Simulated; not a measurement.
## A relaxation, step by step

C5H12OZn, singlet, PBE0-D4/def2-TZVP. Settings:

```yaml
hamiltonian: {xc: pbe0, dispersion: d4}
relax: {f_tol: 0.005, max_steps: 200}
```

Start, a step off a saddle point along its unstable mode:

```
19
angstrom
Zn -0.9072 0.0800 -0.9322
C -0.4511 -1.4771 0.1314
C -2.2546 0.3754 -2.4016
O 0.3937 1.5932 -0.2069
C 0.9055 0.8278 0.5874
C 0.4330 0.7339 2.0214
C 2.1736 0.0715 0.2578
H -1.4005 -1.7009 0.6236
H -0.2312 -2.2184 -0.6415
H 0.3628 -1.5660 0.9231
H -1.8418 0.7198 -3.3533
H -3.0766 1.0450 -2.1331
H -2.6980 -0.6141 -2.5824
H 0.7133 -0.1804 2.5499
H -0.6365 0.9065 2.1248
H 0.9654 1.5786 2.4788
H 2.3722 -0.8063 0.8795
H 2.2392 -0.1996 -0.7941
H 2.9389 0.8310 0.4673
```

```csv
step,energy less the last (meV),largest force component (eV/Å)
1,903.6,1.649
7 (rejected trial),161.1,1.927
13,48.6,0.193
19 (rejected trial),50.1,0.751
25,16.2,0.166
31,6.6,0.023
37,5.1,0.040
43,4.4,0.012
49,4.2,0.024
55,3.6,0.031
61,2.3,0.066
67,0.8,0.046
73,0.2,0.039
79,0.0,0.014
85,0.0,0.003
```

Step 79, positions (Å) and forces (eV/Å):

```csv
atom,x,y,z,Fx,Fy,Fz
Zn1,-1.235,-0.959,-1.135,0.001,0.000,0.000
C2,-0.907,-2.664,-0.230,-0.001,-0.003,0.000
C3,-1.617,0.514,-2.366,-0.003,0.005,-0.004
O4,-0.563,0.402,0.746,-0.014,-0.002,0.000
C5,0.554,0.783,1.020,0.006,0.004,0.008
C6,0.837,1.496,2.306,0.001,-0.001,0.001
C7,1.714,0.543,0.099,0.010,0.000,-0.003
H8,-1.420,-2.687,0.736,0.000,0.000,0.000
H9,-1.245,-3.526,-0.811,0.000,0.001,0.000
H10,0.162,-2.801,-0.033,0.001,0.000,0.000
H11,-0.702,1.045,-2.648,-0.003,-0.001,0.001
H12,-2.279,1.243,-1.888,0.003,-0.003,-0.002
H13,-2.098,0.180,-3.289,0.003,0.002,0.005
H14,1.691,1.040,2.814,-0.001,0.002,-0.001
H15,-0.039,1.483,2.951,0.000,0.000,-0.001
H16,1.117,2.532,2.089,-0.001,-0.001,0.000
H17,2.192,-0.397,0.395,0.000,-0.001,0.000
H18,1.372,0.443,-0.930,0.001,0.001,-0.002
H19,2.466,1.330,0.174,-0.002,-0.001,-0.002
```

Last step (85):

```xyz
19
angstrom
Zn -1.2327 -0.9684 -1.1298
C -0.9233 -2.6819 -0.2353
C -1.5960 0.5167 -2.3538
O -0.5601 0.3797 0.7606
C 0.5536 0.7791 1.0226
C 0.8359 1.5021 2.3040
C 1.7103 0.5547 0.0927
H -1.4429 -2.7080 0.7271
H -1.2639 -3.5368 -0.8247
H 0.1431 -2.8274 -0.0325
H -0.6723 1.0255 -2.6489
H -2.2331 1.2607 -1.8664
H -2.0965 0.1942 -3.2703
H 1.7089 1.0711 2.8016
H -0.0312 1.4679 2.9604
H 1.0844 2.5442 2.0792
H 2.2111 -0.3723 0.3916
H 1.3599 0.4400 -0.9326
H 2.4449 1.3589 0.1544
```

The run took 3.9 min on 5 CPU threads of an AMD EPYC 7R13 and a share of one NVIDIA H100 (shared host), with 1 GiB of host memory at its peak.
